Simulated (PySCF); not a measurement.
# Shifts of the heteroatoms

Molfile (atoms numbered from 1):
```
C7H5OP
     RDKit          3D

 14 15  0  0  0  0  0  0  0  0999 V2000
   -1.7428    0.8029    0.0429 C   0  0  0  0  0  0  0  0  0  0  0  0
   -1.8827   -0.5834   -0.0459 C   0  0  0  0  0  0  0  0  0  0  0  0
   -0.7790   -1.4039   -0.0942 C   0  0  0  0  0  0  0  0  0  0  0  0
    0.4942   -0.8340   -0.0533 C   0  0  0  0  0  0  0  0  0  0  0  0
    2.1131   -1.5930   -0.0933 P   0  0  0  0  0  0  0  0  0  0  0  0
    2.7519   -0.0184    0.0084 C   0  0  0  0  0  0  0  0  0  0  0  0
    1.8881    1.0097    0.0686 O   0  0  0  0  0  0  0  0  0  0  0  0
    0.6196    0.5647    0.0352 C   0  0  0  0  0  0  0  0  0  0  0  0
   -0.4980    1.3909    0.0837 C   0  0  0  0  0  0  0  0  0  0  0  0
   -2.6249    1.4238    0.0803 H   0  0  0  0  0  0  0  0  0  0  0  0
   -2.8728   -1.0132   -0.0762 H   0  0  0  0  0  0  0  0  0  0  0  0
   -0.8833   -2.4762   -0.1621 H   0  0  0  0  0  0  0  0  0  0  0  0
    3.7893    0.2697    0.0318 H   0  0  0  0  0  0  0  0  0  0  0  0
   -0.3734    2.4600    0.1521 H   0  0  0  0  0  0  0  0  0  0  0  0
  1  2  2  0
  2  3  1  0
  3  4  2  0
  4  5  1  0
  5  6  2  0
  6  7  1  0
  7  8  1  0
  8  9  2  0
  9  1  1  0
  8  4  1  0
  1 10  1  0
  2 11  1  0
  3 12  1  0
  6 13  1  0
  9 14  1  0
M  END
```

One conformer, gas phase, relativity neglected. Geometry from GFN2-xTB; PBE0/pcSseg-1 with gauge-including orbitals; PySCF 2.14.

**Question.** Where does $^{31}$P resonate?

**Answer.** 
| atoms | environment | σ (ppm) | δ (ppm) |
| --- | --- | --- | --- |
| P5 | phosphorus bonded to 2 C, in a 5-membered ring | 199.7 | 104.7 |

Shieldings were converted by a linear fit to measured shifts: $^{31}$P: δ = 270.09 − 0.828σ (rms 18.1 ppm, 64 shifts vs H3PO4, solution or neat liquid). Occasional misses reach two or three times the rms, and more in compound classes unlike the fitted ones.

On a 300 MHz spectrometer $^{31}$P resonates near 121.4 MHz, so 1 ppm is 121.4 Hz.

**Question.** Predict the $^{17}$O NMR data.

**Answer.** 
```
atoms           environment  σ (ppm)  δ (ppm)
   O7  aromatic ring oxygen     16.0    252.2
```

Shieldings were converted by a linear fit to measured shifts: $^{17}$O: δ = 266.70 − 0.911σ (rms 10.7 ppm, 155 shifts, 12.2 ppm with the 3 outliers that the fit left out vs liquid water, solution or neat liquid). Occasional misses reach two or three times the rms, and more in compound classes unlike the fitted ones.

On a 400 MHz spectrometer $^{17}$O resonates near 54.2 MHz, so 1 ppm is 54.2 Hz.

Timing: the PBE0/pcSseg-1 NMR shielding run behind this (14 atoms in its input) took 93 s (wall time) on one thread (processor not recorded).
